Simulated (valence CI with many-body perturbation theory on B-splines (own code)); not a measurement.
Lv¹¹⁰⁺: electric-dipole lines

Calculated by configuration interaction combined with many-body perturbation theory (CI+MBPT): four valence electrons over a frozen Dirac-Fock core [He], a basis of 11 s, 11 p, 9 d, 7 f, 5 g, 2 h, 1 i functions for each j, with the one-electron correlation potential Σ1, the two-electron term Σ2, the three-electron term Σ3, Breit, model QED; selected CI, second order for the rest (own B-spline code, finite nucleus).

No measured spectrum was set against this ion. As an estimate, large intervals hold to a few tenths of a per cent, small ones and those within an open d or f shell to about a per cent. Among the levels kept, up to 300 cm⁻¹ of a level comes from second order outside the variational space, and about a tenth of that is noise between levels of different J, which matters for small intervals. The start configuration was taken from a lighter ion of the sequence.

Lines 201 to 237 of 237 in falling wavelength, among levels below 371570 × 10³ cm⁻¹, chosen from the strongest by gf and those to the six lowest levels. Wavelengths and rates use the calculated energies. Electric multipoles are in the length gauge, E1 and E2 with the static RPA response of the core. Weak lines are less certain than strong ones. Lines between different terms over intervals too small for the method are left out, as are lines whose strength nearly cancels. The highest levels of a list are the least certain.

Levels are named by their leading jj configuration (3d3/2^4 stands for four electrons in 3d with j = 3/2), which in mixed levels can hold well under half, so a name can repeat and another be missing. Letters in brackets count levels of one name in rising energy.

```
λ vac (nm)                       Upper                   Lower   A (s⁻¹)  S (a.u.)
   0.04953      (2s 2p1/2^2 3p3/2) J=1  (2s^2 2p1/2 2p3/2) J=2  1.04e+12  1.88e-07
   0.04952      (2s 2p1/2^2 3p3/2) J=1  (2s^2 2p1/2 2p3/2) J=1  4.03e+12  7.24e-07
   0.04906      (2s 2p1/2^2 3d5/2) J=2  (2s 2p1/2^2 2p3/2) J=1  8.74e+15  2.55e-03
   0.04876      (2s 2p1/2^2 3d5/2) J=3  (2s 2p1/2^2 2p3/2) J=2  9.75e+15  3.91e-03
   0.04872      (2s 2p1/2^2 3d5/2) J=2  (2s 2p1/2^2 2p3/2) J=2  9.18e+14  2.62e-04
   0.04870      (2s^2 2p1/2 3d5/2) J=3  (2s^2 2p1/2 2p3/2) J=2  9.77e+15  3.90e-03
   0.04870      (2s^2 2p1/2 3d5/2) J=2  (2s^2 2p1/2 2p3/2) J=2  9.94e+14  2.83e-04
   0.04869      (2s^2 2p1/2 3d5/2) J=2  (2s^2 2p1/2 2p3/2) J=1  8.84e+15  2.52e-03
   0.04392         (2p1/2 2p3/2^3) J=1  (2s 2p1/2^2 2p3/2) J=1  1.32e+12  1.65e-07
   0.04391         (2p1/2 2p3/2^3) J=2  (2s 2p1/2^2 2p3/2) J=1  1.00e+11  2.10e-08
   0.04388  (2s 2p1/2 2p3/2^2) J=1 [a]      (2s^2 2p1/2^2) J=0  4.06e+11  5.08e-08
   0.04388  (2s 2p1/2 2p3/2^2) J=1 [b]      (2s^2 2p1/2^2) J=0  6.05e+11  7.57e-08
   0.04377            (2s 2p3/2^3) J=2  (2s^2 2p1/2 2p3/2) J=2  1.96e+11  4.06e-08
   0.04376            (2s 2p3/2^3) J=2  (2s^2 2p1/2 2p3/2) J=1  1.07e+11  2.21e-08
   0.04365         (2p1/2 2p3/2^3) J=1  (2s 2p1/2^2 2p3/2) J=2  1.75e+11  2.15e-08
   0.04364         (2p1/2 2p3/2^3) J=2  (2s 2p1/2^2 2p3/2) J=2  1.99e+11  4.08e-08
   0.04349            (2s 2p3/2^3) J=1  (2s^2 2p1/2 2p3/2) J=2  1.86e+11  2.26e-08
   0.04348            (2s 2p3/2^3) J=1  (2s^2 2p1/2 2p3/2) J=1  1.31e+12  1.60e-07
   0.04001      (2s^2 2p1/2 4p1/2) J=1  (2s 2p1/2^2 2p3/2) J=1  4.31e+10  4.09e-09
   0.03996      (2s^2 2p1/2 4p1/2) J=0  (2s 2p1/2^2 2p3/2) J=1  1.75e+12  5.51e-08
   0.03979      (2s^2 2p1/2 4p1/2) J=1  (2s 2p1/2^2 2p3/2) J=2  1.31e+11  1.22e-08
   0.03949         (2s 2p1/2^2 4s) J=1  (2s 2p1/2^2 2p3/2) J=1  1.42e+14  1.29e-05
   0.03946         (2s 2p1/2^2 4s) J=0  (2s 2p1/2^2 2p3/2) J=1  8.61e+14  2.61e-05
   0.03927         (2s 2p1/2^2 4s) J=1  (2s 2p1/2^2 2p3/2) J=2  7.55e+14  6.76e-05
   0.03923         (2s^2 2p1/2 4s) J=1  (2s^2 2p1/2 2p3/2) J=2  7.51e+14  6.72e-05
   0.03923         (2s^2 2p1/2 4s) J=0  (2s^2 2p1/2 2p3/2) J=1  8.96e+14  2.67e-05
   0.03923         (2s^2 2p1/2 4s) J=1  (2s^2 2p1/2 2p3/2) J=1  1.50e+14  1.34e-05
   0.03861      (2s 2p1/2^2 4p1/2) J=1  (2s^2 2p1/2 2p3/2) J=2  1.32e+11  1.12e-08
   0.03861      (2s 2p1/2^2 4p1/2) J=0  (2s^2 2p1/2 2p3/2) J=1  1.55e+12  4.39e-08
   0.03861      (2s 2p1/2^2 4p1/2) J=1  (2s^2 2p1/2 2p3/2) J=1  7.49e+10  6.38e-09
   0.03638         (2s^2 2p1/2 3s) J=1      (2s^2 2p1/2^2) J=0  3.59e+14  2.56e-05
   0.03575      (2s 2p1/2^2 3p1/2) J=1      (2s^2 2p1/2^2) J=0  4.84e+15  3.27e-04
   0.03224      (2s^2 2p1/2 3d3/2) J=1      (2s^2 2p1/2^2) J=0  1.48e+16  7.37e-04
   0.03196      (2s 2p1/2^2 3p3/2) J=1      (2s^2 2p1/2^2) J=0  1.15e+15  5.55e-05
   0.02933            (2s 2p3/2^3) J=1      (2s^2 2p1/2^2) J=0  1.37e+06  5.11e-14
   0.02733         (2s^2 2p1/2 4s) J=1      (2s^2 2p1/2^2) J=0  1.56e+14  4.71e-06
   0.02702      (2s 2p1/2^2 4p1/2) J=1      (2s^2 2p1/2^2) J=0  1.79e+15  5.24e-05
```

The calculation behind this took 2.5 min (wall time) on one thread of Arm Neoverse V2. The host was shared, so the time is rough.
